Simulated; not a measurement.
Values are calculated unless marked as measured or tabulated.
All-electron atom: C3+ in [He] 2s1. Code: a radial shooting solver on a logarithmic mesh with Libxc functionals. Model: scalar-relativistic Kohn-Sham, BLYP, spin-unpolarised, spherical densities, finite nucleus; Fermi nuclear charge, rms radius 2.4702 fm; without spin polarisation the odd electron is poorly described.

Normalised radial functions P(r) = r R(r), r in bohr:

r,1s,2s
0.01374,0.3528,0.0995
0.01513,0.3851,0.1086
0.01679,0.4230,0.1193
0.01848,0.4608,0.1299
0.0205,0.5051,0.1424
0.02257,0.5491,0.1547
0.02504,0.6002,0.1690
0.02757,0.6507,0.1832
0.03035,0.7043,0.1981
0.03367,0.7660,0.2153
0.03706,0.8262,0.2320
0.04113,0.8946,0.2509
0.04527,0.9605,0.2690
0.04983,1.0288,0.2877
0.05529,1.1048,0.3082
0.06086,1.1764,0.3273
0.06753,1.2544,0.3478
0.07434,1.3260,0.3661
0.08183,1.3962,0.3835
0.0908,1.4692,0.4007
0.09995,1.5322,0.4144
0.1109,1.5941,0.4263
0.1221,1.6435,0.4337
0.1355,1.6866,0.4368
0.1491,1.7149,0.4344
0.1641,1.7305,0.4258
0.1821,1.7311,0.4085
0.2005,1.7152,0.3842
0.2224,1.6790,0.3479
0.2448,1.6274,0.3043
0.2695,1.5585,0.2504
0.2991,1.4651,0.1802
0.3292,1.3630,0.1044
0.3653,1.2380,0.0110
0.4021,1.1123,-0.0846
0.4461,0.9693,-0.1965
0.4911,0.8351,-0.3051
0.5406,0.7031,-0.4159
0.5998,0.5670,-0.5345
0.6603,0.4515,-0.6384
0.7326,0.3407,-0.7399
0.8064,0.2537,-0.8189
0.8877,0.1820,-0.8795
0.985,0.1213,-0.9200
1.084,0.0796,-0.9311
1.203,0.0476,-0.9132
1.324,0.0280,-0.8698
1.458,0.0155,-0.8034
1.617,0.0075,-0.7108
1.78,0.0036,-0.6125
1.976,0.0015,-0.5001
2.175,0.0006,-0.3981
2.413,0.0002,-0.2961
2.656,0.0001,-0.2144
2.924,0.0000,-0.1472
3.244,0.0000,-0.0916
3.571,0.0000,-0.0552
3.963,0.0000,-0.0295
4.362,0.0000,-0.0153

1s: eigenvalue -332.53 eV, 0 radial nodes, <r> = 0.269 bohr, 90 % of the charge inside 0.483 bohr. 2s: eigenvalue -56.127 eV, 1 radial node at r = 0.369 bohr, <r> = 1.28 bohr, 90 % of the charge inside 1.98 bohr.

Empty levels of this run are not shown, since the potential may be unsettled where no density lies.

The calculation behind this needed 0.07 s of wall time on one thread (processor not recorded).
